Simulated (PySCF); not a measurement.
Levels of Rn⁷⁵⁺ from EOM-EA-GCCSD

Reference: closed-shell Rn⁷⁶⁺, [Ne]; one electron is added. Calculated with PySCF 2.14, two-component X2C-1e with screened spin-orbit coupling, an even-tempered Gaussian basis (16 s from 16 bohr⁻², ratio 2.6; 14 p from 21 bohr⁻², ratio 2.6; 6 d from 22 bohr⁻², ratio 2.8; 3 f from 450 bohr⁻², ratio 2.8); frozen 1s2; the 50 highest virtual spinors dropped; of the others 52 kept and the rest restored at second order. No Breit or QED terms. Binding energies in eV.

```tsv
level	Koopmans
3s1/2	10296.4
3p1/2	10092.6
3p3/2	9317.1
3d3/2	9087.0
3d5/2	8917.3
```

Q: How does correlation move these levels?

A: 3s1/2: second order 10297.4, EOM-CCSD 10297.4; 3p1/2: second order 10093.8, EOM-CCSD 10093.8; 3p3/2: second order 9318.0, EOM-CCSD 9318.0; 3d3/2: second order 9087.9, EOM-CCSD 9087.9; 3d5/2: second order 8918.0, EOM-CCSD 8918.0.

For comparison, the ionisation energy of Rn⁷⁵⁺ is 10290 ± 100 eV (theoretical estimate listed by NIST; NIST Atomic Spectra Database, ionization energies).

Only part of the computed levels is shown.
